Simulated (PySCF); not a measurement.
Isomers of C6H5FOS.

All values: PBE0/pcSseg-1 (PySCF) at GFN2-xTB geometries, gas phase, one conformer each.

Question: Rank by LUMO energy, highest first.
A. `Cc1cscc(F)c1=O`
B. `[F:1][CH2:2][c:3]1[cH:4][cH:5][c:6](=[S:7])[o:8][cH:9]1` with F1–C2–C3–C4 54°
C. `[CH:1]#[C:2][C@@H:3]1[CH2:4][S:5][C@H:6]([F:7])[C:8]1=[O:9]` with C2–C3–C4–S5 -145°, C3–C4–S5–C6 38°, C4–S5–C6–F7 77°, S5–C6–C8–O9 -144°
D. `[CH3:1][c:2]1[cH:3][cH:4][c:5]([C:6](=[O:7])[F:8])[s:9]1` with C4–C5–C6–O7 180°

Answer: C (-1.64 eV), A (-1.85 eV), D (-2.08 eV), B (-2.38 eV).

Question: Rank by HOMO energy, lowest first.
A. `[F:1][CH2:2][c:3]1[cH:4][cH:5][c:6](=[S:7])[o:8][cH:9]1` with F1–C2–C3–C4 54°
B. `[CH:1]#[C:2][C@@H:3]1[CH2:4][S:5][C@H:6]([F:7])[C:8]1=[O:9]` with C2–C3–C4–S5 -145°, C3–C4–S5–C6 38°, C4–S5–C6–F7 77°, S5–C6–C8–O9 -144°
C. `Fc1cscc(C)c1=O`

Answer: B (-7.49 eV), C (-6.99 eV), A (-6.44 eV).

Question: Rank by HOMO–LUMO gap, lowest first.
A. `[CH:1]#[C:2][C@@H:3]1[CH2:4][S:5][C@H:6]([F:7])[C:8]1=[O:9]` with C2–C3–C4–S5 -145°, C3–C4–S5–C6 38°, C4–S5–C6–F7 77°, S5–C6–C8–O9 -144°
B. `[CH3:1][c:2]1[cH:3][cH:4][c:5]([C:6](=[O:7])[F:8])[s:9]1` with C4–C5–C6–O7 180°
C. `[F:1][CH2:2][c:3]1[cH:4][cH:5][c:6](=[S:7])[o:8][cH:9]1` with F1–C2–C3–C4 54°
D. `[CH3:1][c:2]1[cH:3][cH:4][s:5][c:6]1[C:7](=[O:8])[F:9]` with S5–C6–C7–O8 180°
E. `CC1=CSC=C(F)C1=O`

Answer: C (4.06 eV), E (5.15 eV), B (5.37 eV), D (5.51 eV), A (5.84 eV).

All values together:

| SMILES | μ (D) | HOMO (eV) | LUMO (eV) | lowest IAO charge (e) | highest IAO charge (e) | lowest Hirshfeld charge (e) | highest Hirshfeld charge (e) |
| --- | --- | --- | --- | --- | --- | --- | --- |
| FCc1ccc(=S)oc1 | 4.58 | -6.44 | -2.38 | -0.323 (F) | +0.188 (H) | -0.218 (S) | +0.078 (C) |
| Cc1ccsc1C(=O)F | 4.30 | -7.57 | -2.06 | -0.428 (C) | +0.593 (C) | -0.223 (O) | +0.210 (C) |
| Cc1csc(C(=O)F)c1 | 5.00 | -7.51 | -2.13 | -0.428 (C) | +0.597 (C) | -0.237 (O) | +0.209 (C) |
| Cc1ccc(C(=O)F)s1 | 5.27 | -7.45 | -2.08 | -0.430 (C) | +0.596 (C) | -0.240 (O) | +0.207 (C) |
| Cc1cscc(F)c1=O | 4.44 | -6.99 | -1.85 | -0.446 (O) | +0.368 (S) | -0.254 (O) | +0.129 (S) |
| C#C[C@@H]1CS[C@H](F)C1=O | 2.28 | -7.49 | -1.64 | -0.354 (O) | +0.380 (C) | -0.201 (O) | +0.162 (C) |

Conformers: `[F:1][CH2:2][c:3]1[cH:4][cH:5][c:6](=[S:7])[o:8][cH:9]1` with F1–C2–C3–C4 54°; `[CH3:1][c:2]1[cH:3][cH:4][s:5][c:6]1[C:7](=[O:8])[F:9]` with S5–C6–C7–O8 180°; `[CH3:1][c:2]1[cH:3][s:4][c:5]([C:6](=[O:7])[F:8])[cH:9]1` with S4–C5–C6–O7 0°; `[CH3:1][c:2]1[cH:3][cH:4][c:5]([C:6](=[O:7])[F:8])[s:9]1` with C4–C5–C6–O7 180°; `[CH:1]#[C:2][C@@H:3]1[CH2:4][S:5][C@H:6]([F:7])[C:8]1=[O:9]` with C2–C3–C4–S5 -145°, C3–C4–S5–C6 38°, C4–S5–C6–F7 77°, S5–C6–C8–O9 -144°.

Timing: 6 timed runs behind this (PBE0/pcSseg-1 NMR shielding; inputs of 14 atoms) needed 26 to 73 s of wall time each (median 40 s), on one thread of Arm Neoverse V1 (where recorded). Some hosts were shared, so the times are rough.
